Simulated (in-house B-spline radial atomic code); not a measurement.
# Binding energies in neutral fermium

NIST's tabulated ground configuration is [Rn] 5f12 7s2; each binding energy is the energy of the ion with one electron taken from that subshell, relaxed, less that of the parent. Method: Dirac-Hartree-Fock, average of configuration, Fermi nucleus of rms radius 5.88517 fm. Calculated with a radial B-spline atomic code at the basis-set limit. Energies include first-order Breit, QED and recoil terms.

```tsv
subshell	X-ray name	binding energy (eV)	-ε (eV)	relaxation (eV)
1s	K	141923	143031.4	116.7
2s	L1	27588.4	27804.3	71.3
2p1/2	L2	26645.1	26869.5	77.9
2p3/2	L3	20870.4	21017.6	69.9
3s	M1	7218.7	7292.9	42.7
3p1/2	M2	6789.1	6864.7	44.6
3p3/2	M3	5419	5474.9	40.1
3d3/2	M4	4758.5	4814.1	44.2
3d5/2	M5	4498.2	4548.9	42.8
4s	N1	1962.6	1993.2	22.5
4p1/2	N2	1763.1	1793.6	22.8
4p3/2	N3	1388.2	1412.0	20.4
4d3/2	N4	1075.4	1098.3	20.9
4d5/2	N5	1008.8	1030.1	20.3
5s	O1	461.1	474.2	11.1
5p1/2	O2	377.4	389.9	10.7
5p3/2	O3	282.2	292.0	9.2
5d3/2	O4	158.2	166.6	8.2
5d5/2	O5	143.9	151.6	7.7
6s	P1	68.16	71.69	3.16
6p1/2	P2	41.16	44.26	2.83
6p3/2	P3	25.91	27.96	1.99
5f	-	7.88	12.51	4.80
7s	-	5.33	5.55	0.21
```

Relaxation = -ε minus the binding energy without Breit, QED and recoil terms.

Emission lines follow as differences of binding energies, with λ = 12398.42 eV·Å / E:

```json
{"line": "K-L3", "holes": "1s → 2p3/2", "energy (eV)": "121052.8", "wavelength (Å)": "0.10242"}
{"line": "K-L2", "holes": "1s → 2p1/2", "energy (eV)": "115278.1", "wavelength (Å)": "0.10755"}
{"line": "K-M3", "holes": "1s → 3p3/2", "energy (eV)": "136504.2", "wavelength (Å)": "0.090828"}
{"line": "L3-M5", "holes": "2p3/2 → 3d5/2", "energy (eV)": "16372.2", "wavelength (Å)": "0.75728"}
{"line": "L2-M4", "holes": "2p1/2 → 3d3/2", "energy (eV)": "21886.6", "wavelength (Å)": "0.56648"}
{"line": "L1-M3", "holes": "2s → 3p3/2", "energy (eV)": "22169.4", "wavelength (Å)": "0.55926"}
{"line": "L3-M1", "holes": "2p3/2 → 3s", "energy (eV)": "13651.7", "wavelength (Å)": "0.9082"}
{"line": "L2-N4", "holes": "2p1/2 → 4d3/2", "energy (eV)": "25569.7", "wavelength (Å)": "0.48489"}
```

Problem. What screening constant σ does Moseley's law, E = (3/4)·13.6057 eV·(Z - σ)², need for K-L3?

Solution. σ = -8.92.

Moseley's non-relativistic formula needs a falling, then negative, screening constant for heavy elements, because relativity binds the 1s electron more strongly than the formula allows.

Problem. What does it cost to remove both a 1s and a 5p3/2 electron?

Solution. 142230 eV, which is 25.07 eV more than the two single binding energies together.

Problem. What does it cost to remove both a 5s and a 6p3/2 electron?

Solution. 498.84 eV, which is 11.85 eV more than the two single binding energies together.

Problem. What does it cost to remove both a 5d3/2 and a 6p1/2 electron?

Solution. 212.37 eV, which is 13.03 eV more than the two single binding energies together.

Time and hardware: 40 timed runs behind this needed 2.2 to 2.6 s of wall time each (median 2.3 s), on one thread (processor not recorded).
